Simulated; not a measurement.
Values are calculated unless marked as measured or tabulated.
How relativity changes the ionisation of the actinium ion Ac+ ([Rn] 7s2) to Ac2+ ([Rn] 7s1). Spin-unpolarised spherical Kohn-Sham, LDA (Slater exchange, Perdew-Wang correlation), point nucleus unless stated (finite: rms radius 5.6697 fm), a radial shooting solver on a logarithmic mesh with Libxc functionals. A level marked "c x" has the speed of light scaled by that factor.

level,E(Ac+) (hartree),E(Ac2+) (hartree),IE (eV),HOMO,<r> HOMO (bohr)
non-rel.,-23716.2082,-23715.8003,11.100,7s,4.274
scalar-rel.,-25690.6186,-25690.1707,12.190,7s,3.904
"scalar-rel., finite nucleus",-25678.2654,-25677.8177,12.182,7s,3.906
Dirac,-25772.7089,-25772.2616,12.170,7s1/2,3.912
"Dirac, finite nucleus",-25760.1407,-25759.6938,12.163,7s1/2,3.914
"Dirac, c x 1.5",-24509.1904,-24508.7679,11.496,7s1/2,4.130
"Dirac, c x 3",-23900.8950,-23900.4837,11.191,7s1/2,4.240
"Dirac, c x 10",-23732.5025,-23732.0943,11.108,7s1/2,4.271

NIST Atomic Spectra Database: 11.75 eV (semi-empirical). The relativistic part of the total energy of Ac+ is -2044 hartree (Dirac, finite nucleus), 8.6 % of the non-relativistic value. Spin polarisation and multiplet splitting of open shells are left out at every level.

Beside tabulated values, note that relativity, absent from the non-relativistic runs, is large for the heavy elements, and spin-unpolarised runs miss the spin-polarisation part of the exchange energy of open shells, and scalar-relativistic runs lack spin-orbit coupling.

Timing: 16 timed runs behind this took 0.13 to 0.2 s of wall time each (median 0.19 s), on one thread (processor not recorded).
